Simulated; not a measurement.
Q: Species: Pu41+. Configuration: [Kr] 4d10 4f7. All-electron calculation, Dirac Kohn-Sham, PBE, spin-unpolarised, spherical densities, point nucleus; open shells are shared between the two j in proportion to 2j + 1. Program: a radial shooting solver on a logarithmic mesh with Libxc functionals.

Spin-orbit splittings of the eigenvalues, e(l+1/2) - e(l-1/2), with zeta = 2 splitting/(2l+1) and mean radii in bohr:

| shell | occ. | splitting (eV) | zeta (eV) | <r> j=l-1/2 | <r> j=l+1/2 |
|---|---|---|---|---|---|
| 2p | 6 | 4268 | 2845 | 0.04411 | 0.05462 |
| 3p | 6 | 997.6 | 665.1 | 0.1331 | 0.1517 |
| 3d | 10 | 200.2 | 80.10 | 0.1306 | 0.1360 |
| 4p | 6 | 289.8 | 193.2 | 0.2952 | 0.3267 |
| 4d | 10 | 55.87 | 22.35 | 0.3173 | 0.3261 |
| 4f | 7 | 16.33 | 4.665 | 0.3010 | 0.3049 |
| 5p | 0 | ? | ? | 0.5487 | 0.5914 |

Estimate the 5p splitting.

A: 108.4 eV (zeta = 72.26 eV).

Time and hardware: the run behind this took 0.18 s on one thread (processor not recorded).
